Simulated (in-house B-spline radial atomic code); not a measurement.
Whole-atom quantities along the 68-electron series, configuration [Xe] 4f14. Computed with a B-spline radial code for spherical atoms: non-relativistic Hartree-Fock, average of the configuration, point nuclei.

This level leaves out relativity, spin-orbit splitting included, which matters for heavy ions.

```
  ion   Z  E/Z² (Eh)  Σ<r²> (bohr²)  n(0)/Z³ (bohr⁻³)  Lamb diamagnetic shielding (ppm)  repulsion over attraction
 Yb2+  70    -2.7328         36.397           0.71413                           8081.99                     0.1597
 Lu3+  71    -2.7476         32.633           0.71454                           8233.61                    0.15888
 Hf4+  72          ?              ?                 ?                                 ?                          ?
 Ta5+  73    -2.7764         27.128           0.71535                            8535.2                    0.15701
  W6+  74    -2.7904         25.016           0.71574                           8685.42                    0.15599
 Re7+  75          ?              ?                 ?                                 ?                          ?
 Os8+  76    -2.8178         21.614           0.71651                           8985.06                    0.15385
 Ir9+  77    -2.8312         20.217           0.71689                           9134.57                    0.15275
Pt10+  78    -2.8443         18.974           0.71726                           9283.91                    0.15163
Au11+  79    -2.8573         17.861           0.71762                            9433.1                     0.1505
Hg12+  80      -2.87         16.858           0.71798                           9582.17                    0.14936
Tl13+  81    -2.8825         15.948           0.71833                           9731.13                    0.14822
Pb14+  82    -2.8947         15.119           0.71868                           9879.99                    0.14708
Bi15+  83    -2.9068         14.361           0.71902                           10028.8                    0.14594
Po16+  84    -2.9187         13.665           0.71935                           10177.5                     0.1448
At17+  85    -2.9304         13.024           0.71968                           10326.1                    0.14367
Rn18+  86    -2.9418         12.431              0.72                           10474.7                    0.14254
Fr19+  87    -2.9531         11.881           0.72032                           10623.2                    0.14142
Ra20+  88    -2.9642          11.37           0.72063                           10771.6                     0.1403
Ac21+  89    -2.9751         10.894           0.72094                           10920.1                     0.1392
Th22+  90    -2.9858          10.45           0.72124                           11068.4                     0.1381
Pa23+  91    -2.9964         10.034           0.72154                           11216.8                    0.13701
 U24+  92          ?              ?                 ?                                 ?                          ?
Np25+  93    -3.0169         9.2786           0.72212                           11513.3                    0.13486
Pu26+  94     -3.027         8.9344            0.7224                           11661.6                     0.1338
```

(1) Fill in the row of Hf4+.

(2) Fill in the row of Re7+.

(3) Fill in the row of U24+.

(4) With what power of Z does the column «Σ<r²> (bohr²)» change over this range?

## Answers

(1) E/Z² (Eh): -2.7621; Σ<r²> (bohr²): 29.621; n(0)/Z³ (bohr⁻³): 0.71495; Lamb diamagnetic shielding (ppm): 8384.63; repulsion over attraction: 0.15798.

(2) E/Z² (Eh): -2.8042; Σ<r²> (bohr²): 23.199; n(0)/Z³ (bohr⁻³): 0.71613; Lamb diamagnetic shielding (ppm): 8835.36; repulsion over attraction: 0.15493.

(3) E/Z² (Eh): -3.0067; Σ<r²> (bohr²): 9.6445; n(0)/Z³ (bohr⁻³): 0.72183; Lamb diamagnetic shielding (ppm): 11365.1; repulsion over attraction: 0.13593.

(4) A fit of the logarithm of its size against log Z from Z = 70 to 94 has slope -4.59. Unscreened non-relativistic hydrogenic orbitals would give -2.

Cost: 25 timed runs behind this took 0.06 to 0.24 s of wall time each (median 0.1 s), on one thread (processor not recorded).
